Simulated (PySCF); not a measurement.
Structure with atom numbers: `[NH2:1][CH2:2][GeH2:3][SH:4]`. Hydrogens are named by the atom that carries them.

Geometry: PBE0-D3(BJ)/def2-SVP; GIAO shifts from PySCF 2.14, gas phase, non-relativistic, averaged over equivalent atoms.

At PBE0/pcSseg-1 (134 basis functions, 10 s wall time on 1 thread of an Arm Neoverse V2, shared host):
```
 atoms  δ (ppm)
    N1     25.5
    C2     30.3
   Ge3    -79.2
    S4   -334.5
H(Ge3)     4.76
 H(S4)     3.42
 H(C2)     2.44
 H(N1)     0.30
```

Scale: 15N (σref 265.67) against NH3; 13C (σref 184.41), 1H (σref 31.27) vs TMS; 73Ge (σref 1330.28) against GeMe4; 33S (σref 495.66) vs CS2 (reference shieldings calculated alike).

Task: Predict the values at PBE0/pcSseg-2 on the same geometry.

Result: 
| atoms | δ at PBE0/pcSseg-2 | change |
| --- | --- | --- |
| N1 | 24.1 | -1.4 |
| C2 | 32.0 | +1.7 |
| Ge3 | -82.7 | -3.5 |
| S4 | -309.5 | +25.0 |
| H(Ge3) | 4.79 | +0.03 |
| H(S4) | 3.43 | +0.01 |
| H(C2) | 2.56 | +0.12 |
| H(N1) | 0.57 | +0.27 |

References, each an isolated molecule treated in the same way: 15N (σ = 261.69 ppm) vs NH3; 13C (σ = 184.13 ppm), 1H (σ = 31.25 ppm) vs TMS; 73Ge (σ = 1337.26 ppm) against GeMe4; CS2 for 33S (σ = 502.94 ppm).

The largest change is at S4 (sulfur bonded to Ge, H). Cost: 276 basis functions, 30 s wall time on 1 thread of an Arm Neoverse V2, shared host.

Relativistic effects, spin–orbit coupling among them, are left out; they matter for Ge and for the light atoms bonded to it. Experimental scales use liquid or dissolved standards, which lie at an offset from isolated NH3 (liquid NH3: subtract about 20 ppm).
